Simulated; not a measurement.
Reactions of `CC(=O)OBCl`.

Gas-phase electronic energies from the program, PBE0-D4/def2-TZVP geometries. CCSD(T)/CBS is the MP2 limit (def2-TZVPP, def2-QZVPP) plus CCSD(T) − MP2 in def2-TZVPP, frozen cores. This one scheme is used for every species. DFT in def2-TZVPP. def2 core potentials past Kr. For Br, Ge, Sn outer-core shells are correlated without core-valence functions, which leaves a few kJ/mol of doubt a bond. Scalar relativity is left out up to krypton. Each species was taken in one conformer, which may not be the lowest. Close contacts that the SMILES don't draw, and that count in the energies: Cl···Al 2.55 Å in `[CH3][Al]([CH3])[O]BCl`.

```csv
reaction,B2PLYP (eV),PBE0-D4 (eV)
`CC(=O)OBCl` + `[GeH3][Br]` → `ClBBr` + `CC(=O)[O][GeH3]`,0.76,0.77
`CC(=O)OBCl` + `N[SiH2][CH2][GeH3]` → `N[SiH2]CBCl` + `CC(=O)[O][GeH3]`,0.37,0.36
`CC(=O)OBCl` + `[CH3][Al-]1([F])[O]C(C(F)(F)F)=CC(C(F)(F)F)=[O+]1` → `CBOC(C)=O` + `FC(F)(F)C1=CC(C(F)(F)F)=[O+][Al-]([F])([Cl])[O]1`,-0.71,-0.70
`CC(=O)OBCl` + `[CH3][Al]([CH3])[OH]` → `[CH3][Al]([CH3])[O]BCl` + `CC(=O)O`,-0.57,-0.69
`CC(=O)OBCl` + `C[CH](O)[SnH3]` → `CB(Cl)OC(C)=O` + `O[CH2][SnH3]`,-0.42,-0.46
`CC(=O)OBCl` + `C=CCS` → `SBCl` + `C=CCOC(C)=O`,0.47,0.41
```

(1) Give the CCSD(T)/CBS values in the same order. (Best estimate.)

Largest T1 diagnostic: 0.015, for `[CH3][Al-]1([F])[O]C(C(F)(F)F)=CC(C(F)(F)F)=[O+]1`.

Results:

(1) The program gave: 0.71, 0.40, -0.74, -0.63, -0.40, 0.47 eV.

Wall times of runs on species here (4 to 20 atoms): PBE0-D4/def2-TZVPP single point (18 runs), 0.85 to 6.5 s each on 2 to 11 threads, plus one NVIDIA H100 GPU for 5 of the runs; CCSD(T)/def2-QZVPP single point, 5.5 min on 2 threads. They ran on various AMD EPYC, Arm Neoverse and Intel Xeon processors (where recorded). Some hosts and some GPUs were shared, so the times are rough. The program was a development build.
